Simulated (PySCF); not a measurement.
Compound: C3H3Br.
Bonds: C1–C2 (double), C2–C3 (double), C3–Br4. Hydrogens: H5, H6 on C1; H7 on C3.

Theory: core-valence-separated Tamm–Dancoff BHandHLYP/aug-pcX-1 (pcseg-1 on H, def2-SVPD on Br) in PySCF, non-relativistic, gas phase, PBE0-D3(BJ)/def2-SVP geometry.

Computed carbon K-edge spectrum, Gaussian lines of 0.6 eV full width, highest printed point 100; it ends one width below the last computed root. BHandHLYP without relativity tends to put these K edges a few eV too low, so spacings mean more than positions.

photon energy (eV), absorption and a bar:
```
    282.0          0 
    282.1          1 
    282.2          3 #
    282.3          7 ##
    282.4         15 ####
    282.5         29 ########
    282.6         47 ##############
    282.7         67 ####################
    282.8         86 ##########################
    282.9         97 #############################
    283.0        100 ##############################
    283.1         94 ############################
    283.2         81 ########################
    283.3         64 ###################
    283.4         46 ##############
    283.5         29 #########
    283.6         17 #####
    283.7         10 ###
    283.8          9 ###
    283.9         13 ####
    284.0         23 #######
    284.1         38 ###########
    284.2         53 ################
    284.3         66 ####################
    284.4         70 #####################
    284.5         65 ###################
    284.6         51 ###############
    284.7         35 ###########
    284.8         21 ######
    284.9         11 ###
    285.0          5 #
    285.1          3 #
    285.2          2 #
    285.3          3 #
    285.4          4 #
    285.5          5 #
    285.6          5 #
    285.7          4 #
    285.8          4 #
    285.9          3 #
    286.0          3 #
    286.1          3 #
    286.2          4 #
    286.3          4 #
    286.4          5 #
    286.5          5 #
    286.6          6 ##
    286.7          7 ##
    286.8          8 ##
    286.9          9 ###
    287.0         10 ###
    287.1         11 ###
    287.2         14 ####
    287.3         18 #####
    287.4         21 ######
    287.5         23 #######
    287.6         23 #######
    287.7         22 ######
```

Question: Assign the maxima to core holes.

Answer: 4 maxima:
- 283.0 eV: C2 (central carbon of cumulated double bonds), 282.94 eV, f = 0.056, 38 % of the height at the exact maximum; C1 (outer carbon of cumulated double bonds), 282.81 eV, f = 0.057, 1s→π*, 32 % of the height at the exact maximum; C2 (central carbon of cumulated double bonds), 283.22 eV, f = 0.065, 29 % of the height at the exact maximum
- 284.4 eV: C3 (outer carbon of cumulated double bonds), 284.34 eV, f = 0.058, 1s→π*, 57 % of the height at the exact maximum; C3 (outer carbon of cumulated double bonds), 284.46 eV, f = 0.045, 43 % of the height at the exact maximum
- 285.6 eV: C1 (outer carbon of cumulated double bonds), 285.58 eV, f = 0.007, 99 % of the height at the exact maximum
- 287.6 eV: C1 (outer carbon of cumulated double bonds), 287.47 eV, f = 0.021, 61 % of the height at the exact maximum; C1 (outer carbon of cumulated double bonds), 287.56 eV, f = 0.005, 16 % of the height at the exact maximum; C2 (central carbon of cumulated double bonds), 287.69 eV, f = 0.005, 12 % of the height at the exact maximum

Further lines of some strength in the range: C3, 286.91 eV, f = 0.007.

Roots within 0.03 eV on the same or equivalent atoms count as one line; shares under 12 % aren't listed.

Vibrational structure and lifetime widths aren't in the curve. The ionisation threshold wasn't computed; near and above it a finite basis only mimics Rydberg series and continuum. Relativistic effects, spin–orbit coupling among them, are left out although an element past zinc is present.

Timing: the PySCF run behind this (7 atoms in its input) took 11 s of wall time on one thread (processor not recorded).
